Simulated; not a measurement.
Lr XXXVIII, 66 electrons, occupied as [Kr] 4d10 4f14 5s2 5p4.

Calculated with a radial shooting solver on a logarithmic mesh with Libxc functionals: scalar-relativistic Kohn-Sham, BLYP, spin-polarised, spherical densities, finite nucleus; open shells are filled with parallel spins first (spin-orbit coupling, left out, can overturn this in heavy ions); Fermi nuclear charge, rms radius 5.95 fm (estimated from 0.836 A^(1/3) + 0.57 fm).

Energy parts (eV):
| part | energy |
|---|---|
| total | -1002264.32 |
| kinetic | 1250105.94 |
| electron-nucleus | -2517061.44 |
| Hartree | 279175.12 |
| exchange-correlation | -14483.94 |

Orbitals (lengths in bohr, moments of r in powers of bohr; <r^-3> diverges for s and p1/2):
| orbital | occ. | eigenvalue (eV) | <r^4> | <r^-3> |
|---|---|---|---|---|
| 1s up | 1 | -155011.0 | 1.044e-07 | - |
| 1s down | 1 | -155010.1 | 1.044e-07 | - |
| 2s up | 1 | -31332.27 | 0.00001343 | - |
| 2s down | 1 | -31331.77 | 0.00001343 | - |
| 2p up | 3 | -25078.98 | 0.00001401 | 78170 |
| 2p down | 3 | -25078.25 | 0.00001401 | 78170 |
| 3s up | 1 | -9082.136 | 0.0004702 | - |
| 3s down | 1 | -9081.542 | 0.0004702 | - |
| 3p up | 3 | -7386.703 | 0.0006199 | 19920 |
| 3p down | 3 | -7386.074 | 0.0006198 | 19920 |
| 3d up | 5 | -6171.886 | 0.0004862 | 1967 |
| 3d down | 5 | -6171.276 | 0.0004862 | 1967 |
| 4s up | 1 | -3307.428 | 0.008730 | - |
| 4s down | 1 | -3306.438 | 0.008723 | - |
| 4p up | 3 | -2749.552 | 0.01275 | 5690 |
| 4p down | 3 | -2748.497 | 0.01272 | 5692 |
| 4d up | 5 | -2282.549 | 0.01505 | 528.9 |
| 4d down | 5 | -2281.372 | 0.01500 | 529.3 |
| 4f up | 7 | -1825.723 | 0.01360 | 125.3 |
| 4f down | 7 | -1824.556 | 0.01352 | 125.4 |
| 5s up | 1 | -1586.875 | 0.1053 | - |
| 5s down | 1 | -1581.597 | 0.1050 | - |
| 5p up | 3 | -1379.675 | 0.1535 | 1921 |
| 5p down | 1 | -1373.857 | 0.1536 | 1926 |

The highest occupied level is 5p down at -1373.9 eV. Spin moment in Bohr magnetons: 2. The spin density at the nucleus is -155.6 e/bohr^3 (1s -65.8, 2s 24.0, 3s 25.7, 4s 8.2, 5s -147.7).

The run behind this needed 0.24 s (wall time) on one thread (processor not recorded).
